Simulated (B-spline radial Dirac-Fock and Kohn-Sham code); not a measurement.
**Compton profile of Rg**

System: atomic roentgenium, configuration [Rn] 5f14 6d10 7p1 (not the ground configuration).

Calculated with a radial atomic solver, using the impulse approximation on Dirac-Fock orbitals of the configuration average with a finite nucleus. pz is in atomic units of momentum; subshell profiles are per electron, for a selection of subshells; open shells are spread over both j values by their weights.

```
 pz   J total   J 3p3/2   J 5f7/2   J 6d5/2   J 7p3/2
  0     12.09    0.0299    0.0968     0.326      1.41
0.2     11.90    0.0299    0.0968     0.326      1.19
0.3     11.56    0.0299    0.0968     0.325     0.804
0.4     11.20    0.0299    0.0968     0.324     0.443
0.5     10.90    0.0299    0.0968     0.320     0.213
0.6     10.64    0.0299    0.0968     0.313    0.0939
0.8     10.11    0.0299    0.0968     0.288    0.0188
  1     9.470    0.0299    0.0968     0.249   0.00871
1.2     8.742    0.0299    0.0967     0.203   0.00826
1.4     7.999    0.0299    0.0966     0.157   0.00778
1.6     7.306    0.0299    0.0963     0.117   0.00651
1.8     6.701    0.0299    0.0957    0.0840   0.00496
  2     6.197    0.0299    0.0948    0.0586   0.00353
2.5     5.321    0.0299    0.0908    0.0218   0.00128
  3     4.770    0.0298    0.0838   0.00895  0.000582
  4     3.887    0.0296    0.0633   0.00569  0.000476
  5     3.052    0.0293    0.0413   0.00489  0.000313
  7     1.980    0.0278    0.0126   0.00142  6.77e-05
 10     1.325    0.0236   0.00253  0.000501  4.84e-05
 15    0.7235    0.0137   0.00198  0.000221  8.00e-06
 20    0.4249   0.00592   0.00101  5.21e-05  6.33e-06
 30    0.1785   0.00145  0.000146  3.72e-05  1.20e-06
 40   0.08939   0.00133  2.11e-05  1.63e-05    < 1e-6
 60   0.03065  0.000668    < 1e-6  1.91e-06    < 1e-6
100  0.007996  7.94e-05    < 1e-6    < 1e-6    < 1e-6
```

J(0) = 12.09. The 6d5/2 subshell gives the largest part, 16 %.

Mean momentum ⟨p⟩ by subshell (a.u.): 1s1/2 172, 2s1/2 60.3, 2p1/2 76.9, 2p3/2 51.8, 3s1/2 28.2, 3p1/2 33.5, 3p3/2 26.1, 3d3/2 31.3, 3d5/2 29.5, 4s1/2 15.2, 4p1/2 17.1, 4p3/2 14.2, 4d3/2 16.1, 4d5/2 15.4, 4f5/2 17.2, 4f7/2 16.8, 5s1/2 8.14, 5p1/2 8.84, 5p3/2 7.42, 5d3/2 7.83, 5d5/2 7.47, 5f5/2 7.10, 5f7/2 6.93, 6s1/2 3.76, 6p1/2 3.89, 6p3/2 3.02, 6d3/2 2.51, 6d5/2 2.26, 7p1/2 0.793, 7p3/2 0.506.
